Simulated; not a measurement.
Task: Numerical settings for neutral plutonium, [Rn] 5f6 7s2. Method: Dirac Kohn-Sham, PBE, spin-unpolarised, spherical densities, finite nucleus; open shells fill j = l - 1/2 first; Fermi nuclear charge, rms radius 5.8948 fm; computed with a radial shooting solver on a logarithmic mesh with Libxc functionals. The defaults (mesh step 0.008 in ln r, mesh end at 40 bohr or more with all orbitals vanishing there, Anderson mixing 0.5 over 9 steps, residual threshold near 1e-9 with the energy settled to 1e-9 hartree or 1e-11 of itself, here a cap of 59 iterations) give E = -29669.781 hartree and 5f5/2 at -2.088 eV in 16 iterations. Run on one thread of a shared host, so times are rough (Arm Neoverse V2): 0.19 s of CPU time, 0.19 s wall, 16 iterations on 2440 mesh points. One setting is changed at a time: mesh step in ln r 0.03; mesh step in ln r 0.012; mesh step in ln r 0.005; residual threshold 1e-16; residual threshold 0.1; mixing 0.01; linear mixing, mixing 1; linear mixing, mixing 0.5; mixing history 3; iteration cap 3. Which runs fail to converge, and which converge to a wrong energy?

Result: Not converged within the cap: residual threshold 1e-16; mixing 0.01; linear mixing, mixing 1; iteration cap 3. No run marked as converged misses the energy by more than 1 mhartree.
